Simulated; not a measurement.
Candidate structures and what became of them. TiF3Cl. Multiplicity 1 throughout.

The numbers are results of PBE0-D3(BJ)/def2-TZVP, restricted, not measurements.

```
                                          start                                                                                                                           first stationary point          final structure  point group  ΔE (kcal/mol)
-  --------------------------------------------  -----------------------------------------------------------------------------------------------------------------------------------------------  -----------------------  -----------  -------------
A                                   tetrahedral                                                                                                                                          minimum  same bonds, tetrahedral          C3v            0.0
B                             seesaw, trans F/F                                                                                                                                          minimum  same bonds, tetrahedral          C3v            0.0
C  square pyramidal with the centre at the apex                                                                                                                                          minimum  same bonds, tetrahedral          C3v            0.0
D                square planar, trans Cl/F, F/F  first-order saddle (C2v; square planar, trans Cl/F, F/F; against the end: Cl–Ti 2.24 against 2.18 Å; sorted bond angles differing by up to 70°)  same bonds, tetrahedral          C3v            0.0
E        trigonal monopyramidal, Cl at the apex                                                                                                                                          minimum  same bonds, tetrahedral          C3v            0.0
F                square planar, trans Cl/F, F/F  first-order saddle (C2v; square planar, trans Cl/F, F/F; against the end: Cl–Ti 2.24 against 2.18 Å; sorted bond angles differing by up to 70°)  same bonds, tetrahedral          C3v            0.0
G                            seesaw, trans Cl/F                                                                                                                                          minimum  same bonds, tetrahedral          C3v            0.0
H  square pyramidal with the centre at the apex                                                                                                                                          minimum  same bonds, tetrahedral          C3v            0.0
```

A symmetric start tends to keep its symmetry and may stop on a saddle point; such points were followed down their imaginary modes. ΔE is the electronic energy of the final structure above the lowest one found. Bonds are judged by distance (1.2 times the sum of covalent radii, 1.32 for bridging hydrogen, 1.5 where pieces are held stiffly; atoms across a flat four-ring of two O, N, S or halogen bridges, and doubly bridged s-block atoms, are not joined). An optimiser finds the nearest stationary point, so a lower structure may exist.
